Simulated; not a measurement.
Someone proposes this structure and relaxes it. C4H8Si, drawn as C[SiH]=C1CC1.

```xyz
13

C      2.3622     0.4863     0.1986
C     -1.6596     0.3886     0.6714
C     -2.0755    -0.5548    -0.3162
C     -0.5812    -0.2553    -0.1995
Si     1.0092    -0.4664    -0.6639
H      2.1858     1.5742     0.0723
H      2.3599     0.2342     1.2790
H      3.3435     0.2163    -0.2428
H     -1.8134     1.4598     0.4240
H     -1.6262     0.0218     1.7187
H     -2.5166    -0.1331    -1.2436
H     -2.3295    -1.5711     0.0512
H      1.3414    -1.4006    -1.7493
```
Charge 0, spin multiplicity 1.

Method: PBE0/def2-TZVP, restricted as run.

After 7 energy evaluations the energy has fallen by 8.44 kcal/mol and the intended bonds are there. The end point (Cs): first-order saddle, 117i cm⁻¹. The lowest imaginary mode moves mainly H8, H6, H7. The symmetry of the start probably held the run here.
Displaced along the imaginary mode, the structure relaxes by a further 0.76 kcal/mol and now the bonds are those of the previous point (now against before: another conformation, C–Si–C–H torsions 0/120° against 60/180°). The end point (Cs): minimum.

Final geometry:
Bonds (Å): C1–Si5 1.861, C1–H6 1.091, C1–H7 1.093, C1–H8 1.093, C2–C3 1.503, C2–C4 1.475, C2–H9 1.086, C2–H10 1.086, C3–C4 1.474, C3–H11 1.086, C3–H12 1.086, C4–Si5 1.685, Si5–H13 1.480; angles (°): Si5–C1–H6 109.7, Si5–C1–H7 111.1, Si5–C1–H8 111.1, H6–C1–H7 108.6, H6–C1–H8 108.6, H7–C1–H8 107.7, C3–C2–C4 59.3, C3–C2–H9 118.0, C3–C2–H10 118.0, C4–C2–H9 118.5, C4–C2–H10 118.5, H9–C2–H10 114.0, C2–C3–C4 59.4, C2–C3–H11 118.0, C2–C3–H12 118.0, C4–C3–H11 118.4, C4–C3–H12 118.4, H11–C3–H12 114.1, C2–C4–C3 61.3, C2–C4–Si5 149.5, C3–C4–Si5 149.2, C1–Si5–C4 124.2, C1–Si5–H13 115.7, C4–Si5–H13 120.2.

Another start of this set ends 30.7 kcal/mol lower at this level (CC1=C[SiH2]C1; Cs). Bonds are judged by distance (1.2 times the sum of covalent radii, 1.32 for bridging hydrogen, 1.5 where pieces are held stiffly; atoms across a flat four-ring of two O, N, S or halogen bridges, and doubly bridged s-block atoms, are not joined).
